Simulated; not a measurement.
Values are calculated unless marked as measured or tabulated.
Excited configurations of Fr+: one electron is placed in a higher orbital outside [Hg] 6p5. The ground configuration is [Rn]. Code: a radial shooting solver on a logarithmic mesh with Libxc functionals. Model: scalar-relativistic Kohn-Sham, PBE, spin-unpolarised, spherical densities, finite nucleus; Fermi nuclear charge, rms radius 5.6951 fm. Excitation = E - E(ground); binding = E(ion) - E, where the ion is the core of charge +2; n* = 2/sqrt(2 binding) in atomic units, and the quantum defect is n - n*.

[
 {"outer orbital": "5f", "excitation (eV)": "17.793", "binding (eV)": "4.257", "n*": "3.576", "eigenvalue (eV)": "-2.396", "<r> (bohr)": "5.900"},
 {"outer orbital": "6d", "excitation (eV)": "13.860", "binding (eV)": "8.190", "n*": "2.578", "eigenvalue (eV)": "-5.359", "<r> (bohr)": "3.853"},
 {"outer orbital": "6f", "excitation (eV)": "18.913", "binding (eV)": "3.137", "n*": "4.165", "eigenvalue (eV)": "-2.260", "<r> (bohr)": "10.29"},
 {"outer orbital": "7s", "excitation (eV)": "12.251", "binding (eV)": "9.799", "n*": "2.357", "eigenvalue (eV)": "-7.458", "<r> (bohr)": "4.439"},
 {"outer orbital": "7p", "excitation (eV)": "15.142", "binding (eV)": "6.908", "n*": "2.807", "eigenvalue (eV)": "-5.243", "<r> (bohr)": "5.782"},
 {"outer orbital": "7d", "excitation (eV)": "17.841", "binding (eV)": "4.209", "n*": "3.596", "eigenvalue (eV)": "-3.200", "<r> (bohr)": "8.724"},
 {"outer orbital": "7f", "excitation (eV)": "19.904", "binding (eV)": "2.146", "n*": "5.036", "eigenvalue (eV)": "-1.648", "<r> (bohr)": "16.78"}
]

The Delta-SCF ionisation energy is 22.050 eV (NIST Atomic Spectra Database: 22 eV, semi-empirical). Self-interaction in the functional shifts the binding energies and quantum defects, so they are the method's values and not measured ones. Spin polarisation and multiplet splitting are left out, so open shells lie too high by an amount that depends on their filling. Spin-orbit splitting is averaged out at the scalar-relativistic level.

Beside tabulated values, note that spin-unpolarised runs miss the spin-polarisation part of the exchange energy of open shells, and scalar-relativistic runs lack spin-orbit coupling.

Cost: 9 timed runs behind this took 0.16 to 0.21 s of wall time each (median 0.17 s), on one thread (processor not recorded).
